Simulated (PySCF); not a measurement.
Isomers of C2H9FSSi2.

All values: wB97X-D/def2-SVPD (PySCF) at GFN2-xTB geometries, gas phase, one conformer each. Core orbitals are frozen in the response; Δα² is half the sum of the squared differences of the principal polarisabilities.

Problem. Rank by dipole moment, highest first.
A. `[CH3:1][Si@@H:2]([CH2:3][F:4])[S:5][SiH3:6]` with C1–Si2–C3–F4 -172°, C1–Si2–S5–Si6 -166°
B. `[CH3:1][Si@@H:2]([F:3])[S:4][CH2:5][SiH3:6]` with C1–Si2–S4–C5 -153°, Si2–S4–C5–Si6 -81°
C. `[CH3:1][S:2][SiH2:3][C@H:4]([F:5])[SiH3:6]` with C1–S2–Si3–C4 63°, S2–Si3–C4–F5 -67°
D. `[CH3:1][C@H:2]([F:3])[SiH2:4][S:5][SiH3:6]` with C1–C2–Si4–S5 54°, C2–Si4–S5–Si6 52°
E. `[CH3:1][S:2][SiH2:3][SiH2:4][CH2:5][F:6]` with C1–S2–Si3–Si4 -178°, S2–Si3–Si4–C5 -167°, Si3–Si4–C5–F6 -44°

Solution. A (1.73 D), D (1.38 D), C (1.06 D), E (0.83 D), B (0.56 D).

Problem. Rank by polarisability anisotropy Δα, lowest first.
A. `[CH3:1][SiH2:2][Si@@H:3]([F:4])[S:5][CH3:6]` with C1–Si2–Si3–F4 61°, Si2–Si3–S5–C6 -165°
B. `[CH3:1][Si@@H:2]([CH2:3][F:4])[S:5][SiH3:6]` with C1–Si2–C3–F4 -172°, C1–Si2–S5–Si6 -166°
C. `[F:1][C@H:2]([CH2:3][SiH3:4])[SiH2:5][SH:6]` with F1–C2–C3–Si4 -54°, F1–C2–Si5–S6 176°, C2–Si5–S6–H 174°
D. `[F:1][CH2:2][C@H:3]([SiH3:4])[SiH2:5][SH:6]` with F1–C2–C3–Si4 67°, C2–C3–Si5–S6 -169°, C3–Si5–S6–H 180°
E. `[CH3:1][C@H:2]([F:3])[SiH2:4][S:5][SiH3:6]` with C1–C2–Si4–S5 54°, C2–Si4–S5–Si6 52°
F. `[CH3:1][S:2][SiH2:3][C@H:4]([F:5])[SiH3:6]` with C1–S2–Si3–C4 63°, S2–Si3–C4–F5 -67°

Solution. C (2.71 Å³), E (3.03 Å³), D (3.40 Å³), B (4.70 Å³), F (5.26 Å³), A (6.52 Å³).

All values together:

| SMILES | μ (D) | HOMO (eV) | LUMO (eV) | α (Å³) | Δα (Å³) |
| --- | --- | --- | --- | --- | --- |
| C[SiH2][Si@@H](F)SC | 1.32 | -8.79 | 1.05 | 15.00 | 6.52 |
| CS[SiH2][SiH2]CF | 0.83 | -8.61 | 1.06 | 15.36 | 6.38 |
| C[SiH2][C@H](F)[SiH2]S | 1.44 | -9.31 | 1.31 | 14.49 | 3.33 |
| C[Si@@H](CF)S[SiH3] | 1.73 | -8.99 | 1.62 | 14.64 | 4.70 |
| F[C@H](C[SiH3])[SiH2]S | 0.87 | -9.43 | 1.43 | 14.50 | 2.71 |
| C[C@H](F)[SiH2]S[SiH3] | 1.38 | -9.09 | 1.42 | 14.52 | 3.03 |
| FC[C@H]([SiH3])[SiH2]S | 1.34 | -9.19 | 1.65 | 14.55 | 3.40 |
| CS[SiH2][C@H](F)[SiH3] | 1.06 | -8.66 | 1.50 | 14.92 | 5.26 |
| CS[Si@H](F)C[SiH3] | 0.80 | -8.91 | 1.64 | 14.54 | 6.34 |
| CSC(F)([SiH3])[SiH3] | 1.37 | -8.58 | 1.70 | 14.82 | 3.90 |
| C[Si@@H](F)SC[SiH3] | 0.56 | -8.70 | 1.41 | 14.40 | 5.31 |

Conformers: `[CH3:1][SiH2:2][Si@@H:3]([F:4])[S:5][CH3:6]` with C1–Si2–Si3–F4 61°, Si2–Si3–S5–C6 -165°; `[CH3:1][S:2][SiH2:3][SiH2:4][CH2:5][F:6]` with C1–S2–Si3–Si4 -178°, S2–Si3–Si4–C5 -167°, Si3–Si4–C5–F6 -44°; `[CH3:1][SiH2:2][C@H:3]([F:4])[SiH2:5][SH:6]` with C1–Si2–C3–F4 -171°, Si2–C3–Si5–S6 -70°, C3–Si5–S6–H -49°; `[CH3:1][Si@@H:2]([CH2:3][F:4])[S:5][SiH3:6]` with C1–Si2–C3–F4 -172°, C1–Si2–S5–Si6 -166°; `[F:1][C@H:2]([CH2:3][SiH3:4])[SiH2:5][SH:6]` with F1–C2–C3–Si4 -54°, F1–C2–Si5–S6 176°, C2–Si5–S6–H 174°; `[CH3:1][C@H:2]([F:3])[SiH2:4][S:5][SiH3:6]` with C1–C2–Si4–S5 54°, C2–Si4–S5–Si6 52°; `[F:1][CH2:2][C@H:3]([SiH3:4])[SiH2:5][SH:6]` with F1–C2–C3–Si4 67°, C2–C3–Si5–S6 -169°, C3–Si5–S6–H 180°; `[CH3:1][S:2][SiH2:3][C@H:4]([F:5])[SiH3:6]` with C1–S2–Si3–C4 63°, S2–Si3–C4–F5 -67°; `[CH3:1][S:2][Si@H:3]([F:4])[CH2:5][SiH3:6]` with C1–S2–Si3–F4 -49°, S2–Si3–C5–Si6 -179°; `[CH3:1][S:2][C:3]([F:4])([SiH3:5])[SiH3:6]` with C1–S2–C3–F4 -62°; `[CH3:1][Si@@H:2]([F:3])[S:4][CH2:5][SiH3:6]` with C1–Si2–S4–C5 -153°, Si2–S4–C5–Si6 -81°.

Run times: 11 timed runs behind this (TDDFT wB97X-D/def2-SVPD; inputs of 15 atoms) needed 39 to 85 s of wall time each (median 66 s), on one thread of various Arm Neoverse processors. The hosts were shared with other jobs, which can slow a run.
